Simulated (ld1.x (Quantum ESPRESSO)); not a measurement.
## Building the RRKJ potential for Zn (Z = 30) (revPBE, fully relativistic).

Input for ld1.x (Quantum ESPRESSO) 7.5:

```
&input
   title='Zn', zed=30., rel=2, dft='REVPBE', iswitch=3,
   config='[Ar] 3d10 4s2 4p0', rel_dist='average',
   nld=5, rlderiv=3.70, eminld=-3.0, emaxld=5.0, deld=0.02
 /
 &inputp
   pseudotype=2, tm=.false., lloc=0,
   nlcc=.true., rcore=1.30,
   file_pseudopw='Zn.UPF', file_wfcaegen='ae.wfc', file_wfcncgen='nc.wfc', file_beta='beta', file_chi='chi'
 /
3
4P  2  1   0.00   0.00  3.40  3.40  0.0
3D  3  2  10.00   0.00  1.25  1.25  0.0
4S  1  0   2.00   0.00  1.65  1.65  0.0
 &test
   configts(1)='3d10 4s2 4p0'
 /
```

Command:

```bash
ld1.x < Zn.in > Zn.out
```

Resulting log (shortened: banner, matrices, multipoles, cross overlaps and the repeated all-electron block are left out):

```
Program LD1 v.7.5
     --------------------------- All-electron run ----------------------------

     Zn
     dirac relativistic calculation

     atomic number is 30.00
     dft =REVPBE   lsd =0 sic =0 latt =0  beta=0.20 tr2=1.0E-14
     Exchange-correlation= REVPBE
                           (   1   4   4   4   0   0   0)
     mesh =1201 r(mesh) =  99.36527 a.u. xmin = -7.00 dx = 0.01250
     1 Ry =  13.60569312 eV, c = 137.03599908

     n l j   nl                  e(Ry)          e(Ha)          e(eV)
     Spin orbit split results
     1 0 0.5 1S 1( 2.00)      -699.9918      -349.9959     -9523.8734
     2 0 0.5 2S 1( 2.00)       -85.1122       -42.5561     -1158.0109
     2 1 0.5 2P 1( 2.00)       -74.9363       -37.4682     -1019.5608
     2 1 1.5 2P 1( 4.00)       -73.1820       -36.5910      -995.6915
     3 0 0.5 3S 1( 2.00)        -9.4986        -4.7493      -129.2347
     3 1 0.5 3P 1( 2.00)        -6.2784        -3.1392       -85.4225
     3 1 1.5 3P 1( 4.00)        -6.0535        -3.0267       -82.3616
     3 2 1.5 3D 1( 4.00)        -0.7564        -0.3782       -10.2907
     3 2 2.5 3D 1( 6.00)        -0.7302        -0.3651        -9.9344
     4 0 0.5 4S 1( 2.00)        -0.4334        -0.2167        -5.8968
     4 1 0.5 4P 1( 0.00)        -0.0828        -0.0414        -1.1262
     4 1 1.5 4P 1( 0.00)        -0.0787        -0.0393        -1.0703
     Averaged results
     1 0     1S 1( 2.00)      -699.9918      -349.9959     -9523.8734
     2 0     2S 1( 2.00)       -85.1122       -42.5561     -1158.0109
     2 1     2P 1( 6.00)       -73.7668       -36.8834     -1003.6479
     3 0     3S 1( 2.00)        -9.4986        -4.7493      -129.2347
     3 1     3P 1( 6.00)        -6.1285        -3.0642       -83.3819
     3 2     3D 1(10.00)        -0.7406        -0.3703       -10.0769
     4 0     4S 1( 2.00)        -0.4334        -0.2167        -5.8968
     4 1     4P 1( 0.00)        -0.0800        -0.0400        -1.0890

     final scf error:  7.6E-15 reached in  28 iterations

     Etot =   -3592.478778 Ry,   -1796.239389 Ha,  -48878.163799 eV

     Ekin =    3659.230807 Ry,    1829.615403 Ha,   49786.371425 eV
     Encl =   -8666.523406 Ry,   -4333.261703 Ha, -117914.057901 eV
     Eh   =    1558.280291 Ry,     779.140145 Ha,   21201.483432 eV
     Exc  =    -143.466469 Ry,     -71.733235 Ha,   -1951.960755 eV

     normalization and overlap integrals

     s(1S/1S) =  1.000000  <r> =   0.0503  <r2> =    0.0034  r(max) =   0.0329
     s(2S/2S) =  1.000000  <r> =   0.2259  <r2> =    0.0603  r(max) =   0.1894
     s(2P/2P) =  1.000000  <r> =   0.1959  <r2> =    0.0472  r(max) =   0.1513
     s(2P/2P) =  1.000000  <r> =   0.1993  <r2> =    0.0487  r(max) =   0.1532
     s(3S/3S) =  1.000000  <r> =   0.6808  <r2> =    0.5358  r(max) =   0.5908
     s(3P/3P) =  1.000000  <r> =   0.7060  <r2> =    0.5892  r(max) =   0.5835
     s(3P/3P) =  1.000000  <r> =   0.7168  <r2> =    0.6074  r(max) =   0.5983
     s(3D/3D) =  1.000000  <r> =   0.9060  <r2> =    1.1170  r(max) =   0.5620
     s(3D/3D) =  1.000000  <r> =   0.9147  <r2> =    1.1409  r(max) =   0.5691
     s(4S/4S) =  1.000000  <r> =   2.6615  <r2> =    8.3465  r(max) =   2.0882
     s(4P/4P) =  1.000000  <r> =   4.4161  <r2> =   24.2084  r(max) =   3.0383
     s(4P/4P) =  1.000000  <r> =   4.5096  <r2> =   25.2338  r(max) =   3.1152

     ------------------------ End of All-electron run ------------------------

     --------------------- Generating NC pseudopotential ---------------------

      Generating local pot.: lloc=0, matching radius rcloc =   1.6500

      Computing core charge for nlcc:

       r > 1.31 : true rho core
       r < 1.31 : rho core = a sin(br)/r    a=   2.54  b=   2.09

      Integrated core pseudo-charge :   1.98

     Fully relativistic calculation: |psi|^2

     Wfc 4P LC norm =  0.99998655 SC norm =  0.00001340 missing  0.00000005

     Wfc 4P LC norm =  0.99998713 SC norm =  0.00001107 missing  0.00000180

     Wfc 3D LC norm =  0.99970447 SC norm =  0.00029553 missing  0.00000000

     Wfc 3D LC norm =  0.99970801 SC norm =  0.00029197 missing  0.00000002

      Wfc   4P  rcut= 3.400  Estimated cut-off energy=       15.09 Ry
      This function has    0 nodes for 0 < r <    3.400

      Wfc   4P  rcut= 3.400  Estimated cut-off energy=       15.07 Ry
      This function has    0 nodes for 0 < r <    3.400

      Wfc   3D  rcut= 1.251  Estimated cut-off energy=      150.02 Ry
      This function has    0 nodes for 0 < r <    1.251

      Wfc   3D  rcut= 1.251  Estimated cut-off energy=      149.98 Ry
      This function has    0 nodes for 0 < r <    1.251

     ------------------- End of pseudopotential generation -------------------

     Computing logarithmic derivative in   3.68796
     Computing logarithmic derivative in   3.68796
     Computing the partial wave expansion
       no projector for channel:   0
     R is outside the sphere for l=    1 j= 0.50
     R is outside the sphere for l=    1 j= 1.50
     R is outside the sphere for l=    2 j= 1.50
     R is outside the sphere for l=    2 j= 2.50

     ---------------------- Testing the pseudopotential ----------------------

     Zn
     dirac relativistic calculation

     atomic number is 30.00   valence charge is 12.00
     dft =REVPBE   lsd =0 sic =0 latt =0  beta=0.20 tr2=1.0E-14
     mesh =1201 r(mesh) =  99.36527 xmin = -7.00 dx = 0.01250

     n l  j  nl             e AE (Ry)       e PS (Ry)    De AE-PS (Ry)
     3 2 1.5 3D   1( 4.00)       -0.75635       -0.75635       -0.00000
     3 2 2.5 3D   1( 6.00)       -0.73016       -0.73016        0.00000
     1 0 0.5 4S   1( 2.00)       -0.43340       -0.43340        0.00000
     2 1 0.5 4P   1( 0.00)       -0.08278       -0.08278       -0.00000
     2 1 1.5 4P   1( 0.00)       -0.07867       -0.07867        0.00000

     eps = 3.0E-15  iter = 10

     Etot =   -3592.478778 Ry,   -1796.239389 Ha,  -48878.163799 eV
     Etotps =  -122.344864 Ry,     -61.172432 Ha,   -1664.586675 eV

     Ekin =     156.936842 Ry,      78.468421 Ha,    2135.234518 eV
     Encl =    -193.375167 Ry,     -96.687583 Ha,   -2631.003180 eV
     Ehrt =     116.365171 Ry,      58.182585 Ha,    1583.228801 eV
     Ecxc =     -21.877114 Ry,     -10.938557 Ha,    -297.653303 eV
     (Ecc =      -1.951393 Ry,      -0.975697 Ha,     -26.550060 eV)
     Epseu=    -180.394596 Ry,     -90.197298 Ha,   -2454.393511 eV

     ---------------------- End of pseudopotential test ----------------------
```

Generation and configuration tests took about 1.7 s on one core of a shared server CPU.

Transferability test of the new file with ld1.x, input:

```
&input
   title='Zn', zed=30., rel=2, dft='REVPBE', iswitch=2,
   config='[Ar] 3d10 4s2 4p0', rel_dist='average'
 /
 &test
   file_pseudo='Zn.UPF', nconf=8,
   configts(1)='3d10 4s2 4p0',
   configts(2)='3d10 4s1 4p0',
   configts(3)='3d10 4s0 4p0',
   configts(4)='3d9 4s0 4p0',
   configts(5)='3d9 4s2 4p0',
   configts(6)='3d10 4s1 4p1',
   configts(7)='3d10 4s0 4p1',
   configts(8)='3d10 4s1.5 4p0'
 /
```

```bash
ld1.x < Zn.test.in > Zn.test.out
```

Pseudopotential blocks of its output, shortened (energy terms left out; the distinct warnings before each block abridged to one line each):

```
     Warning: n=3, l=2 expected 0 nodes, found 1
     ---------------------- Testing the pseudopotential ----------------------

     n l  j  nl             e AE (Ry)       e PS (Ry)    De AE-PS (Ry)
     3 2 1.5 3D   1( 4.00)       -0.75635       -0.75635       -0.00000
     3 2 2.5 3D   1( 6.00)       -0.73016       -0.73016        0.00000
     1 0 0.5 4S   1( 2.00)       -0.43340       -0.43340        0.00000
     2 1 0.5 4P   1( 0.00)       -0.08278       -0.08278       -0.00000
     2 1 1.5 4P   1( 0.00)       -0.07867       -0.07867        0.00000

     eps = 4.1E-15  iter = 22

     Etot =   -3592.478778 Ry,   -1796.239389 Ha,  -48878.163799 eV
     Etotps =  -122.344865 Ry,     -61.172432 Ha,   -1664.586688 eV

     ---------------------- End of pseudopotential test ----------------------

          ---------------------- Testing the pseudopotential ----------------------

     n l  j  nl             e AE (Ry)       e PS (Ry)    De AE-PS (Ry)
     3 2 1.5 3D   1( 4.00)       -1.46108       -1.45736       -0.00372
     3 2 2.5 3D   1( 6.00)       -1.43470       -1.43100       -0.00370
     1 0 0.5 4S   1( 1.00)       -1.01767       -1.01858        0.00091
     2 1 0.5 4P   1( 0.00)       -0.57032       -0.57084        0.00052
     2 1 1.5 4P   1( 0.00)       -0.56155       -0.56210        0.00055

     eps = 1.8E-15  iter = 17

     Etot =   -3591.760275 Ry,   -1795.880137 Ha,  -48868.388069 eV
     Etotps =  -121.626014 Ry,     -60.813007 Ha,   -1654.806222 eV
     dEtot_ae =       0.718503 Ry
     dEtot_ps =       0.718851 Ry,   Delta E=      -0.000348 Ry

     ---------------------- End of pseudopotential test ----------------------

          ---------------------- Testing the pseudopotential ----------------------

     n l  j  nl             e AE (Ry)       e PS (Ry)    De AE-PS (Ry)
     3 2 1.5 3D   1( 4.00)       -2.27427       -2.26867       -0.00560  !
     3 2 2.5 3D   1( 6.00)       -2.24759       -2.24202       -0.00557  !
     1 0 0.5 4S   1( 0.00)       -1.68052       -1.68400        0.00347
     2 1 0.5 4P   1( 0.00)       -1.15585       -1.15860        0.00274
     2 1 1.5 4P   1( 0.00)       -1.14263       -1.14557        0.00294

     eps = 9.0E-15  iter = 13

     Etot =   -3590.417858 Ry,   -1795.208929 Ha,  -48850.123555 eV
     Etotps =  -120.281572 Ry,     -60.140786 Ha,   -1636.514164 eV
     dEtot_ae =       2.060920 Ry
     dEtot_ps =       2.063293 Ry,   Delta E=      -0.002373 Ry

     ---------------------- End of pseudopotential test ----------------------

          ---------------------- Testing the pseudopotential ----------------------

     n l  j  nl             e AE (Ry)       e PS (Ry)    De AE-PS (Ry)
     3 2 1.5 3D   1( 3.60)       -3.73605       -3.79808        0.06203  !
     3 2 2.5 3D   1( 5.40)       -3.70701       -3.76870        0.06169  !
     1 0 0.5 4S   1( 0.00)       -2.60230       -2.61307        0.01076  !
     2 1 0.5 4P   1( 0.00)       -1.96861       -1.97027        0.00166
     2 1 1.5 4P   1( 0.00)       -1.94843       -1.95142        0.00298

     eps = 4.5E-16  iter = 12

     Etot =   -3587.447789 Ry,   -1793.723894 Ha,  -48809.713709 eV
     Etotps =  -117.285768 Ry,     -58.642884 Ha,   -1595.754165 eV
     dEtot_ae =       5.030989 Ry
     dEtot_ps =       5.059097 Ry,   Delta E=      -0.028108 Ry

     ---------------------- End of pseudopotential test ----------------------

          ---------------------- Testing the pseudopotential ----------------------

     n l  j  nl             e AE (Ry)       e PS (Ry)    De AE-PS (Ry)
     3 2 1.5 3D   1( 3.60)       -1.94585       -1.99582        0.04998  !
     3 2 2.5 3D   1( 5.40)       -1.91741       -1.96707        0.04966  !
     1 0 0.5 4S   1( 2.00)       -1.16038       -1.15818       -0.00220
     2 1 0.5 4P   1( 0.00)       -0.66160       -0.65729       -0.00432
     2 1 1.5 4P   1( 0.00)       -0.65041       -0.64606       -0.00435

     eps = 8.6E-15  iter = 14

     Etot =   -3591.167970 Ry,   -1795.583985 Ha,  -48860.329355 eV
     Etotps =  -121.010973 Ry,     -60.505487 Ha,   -1646.438164 eV
     dEtot_ae =       1.310807 Ry
     dEtot_ps =       1.333892 Ry,   Delta E=      -0.023084 Ry

     ---------------------- End of pseudopotential test ----------------------

          ---------------------- Testing the pseudopotential ----------------------

     n l  j  nl             e AE (Ry)       e PS (Ry)    De AE-PS (Ry)
     3 2 1.5 3D   1( 4.00)       -0.91943       -0.91824       -0.00118
     3 2 2.5 3D   1( 6.00)       -0.89311       -0.89193       -0.00118
     1 0 0.5 4S   1( 1.00)       -0.53774       -0.53797        0.00023
     2 1 0.5 4P   1( 0.33)       -0.15403       -0.15412        0.00009
     2 1 1.5 4P   1( 0.67)       -0.14851       -0.14859        0.00008

     eps = 5.6E-15  iter = 17

     Etot =   -3592.107237 Ry,   -1796.053619 Ha,  -48873.108737 eV
     Etotps =  -121.973247 Ry,     -60.986623 Ha,   -1659.530563 eV
     dEtot_ae =       0.371540 Ry
     dEtot_ps =       0.371618 Ry,   Delta E=      -0.000078 Ry

     ---------------------- End of pseudopotential test ----------------------

          ---------------------- Testing the pseudopotential ----------------------

     n l  j  nl             e AE (Ry)       e PS (Ry)    De AE-PS (Ry)
     3 2 1.5 3D   1( 4.00)       -1.59316       -1.58998       -0.00318
     3 2 2.5 3D   1( 6.00)       -1.56664       -1.56347       -0.00317
     1 0 0.5 4S   1( 0.00)       -1.09877       -1.10006        0.00128
     2 1 0.5 4P   1( 0.33)       -0.63555       -0.63639        0.00085
     2 1 1.5 4P   1( 0.67)       -0.62596       -0.62684        0.00088

     eps = 5.8E-15  iter = 16

     Etot =   -3591.298353 Ry,   -1795.649177 Ha,  -48862.103309 eV
     Etotps =  -121.163712 Ry,     -60.581856 Ha,   -1648.516283 eV
     dEtot_ae =       1.180424 Ry
     dEtot_ps =       1.181153 Ry,   Delta E=      -0.000729 Ry

     ---------------------- End of pseudopotential test ----------------------

          ---------------------- Testing the pseudopotential ----------------------

     n l  j  nl             e AE (Ry)       e PS (Ry)    De AE-PS (Ry)
     3 2 1.5 3D   1( 4.00)       -1.09336       -1.09149       -0.00187
     3 2 2.5 3D   1( 6.00)       -1.06708       -1.06522       -0.00186
     1 0 0.5 4S   1( 1.50)       -0.71501       -0.71530        0.00030
     2 1 0.5 4P   1( 0.00)       -0.31150       -0.31162        0.00013
     2 1 1.5 4P   1( 0.00)       -0.30493       -0.30506        0.00013

     eps = 9.0E-15  iter = 19

     Etot =   -3592.192647 Ry,   -1796.096324 Ha,  -48874.270798 eV
     Etotps =  -122.058674 Ry,     -61.029337 Ha,   -1660.692866 eV
     dEtot_ae =       0.286130 Ry
     dEtot_ps =       0.286191 Ry,   Delta E=      -0.000060 Ry

     ---------------------- End of pseudopotential test ----------------------
```
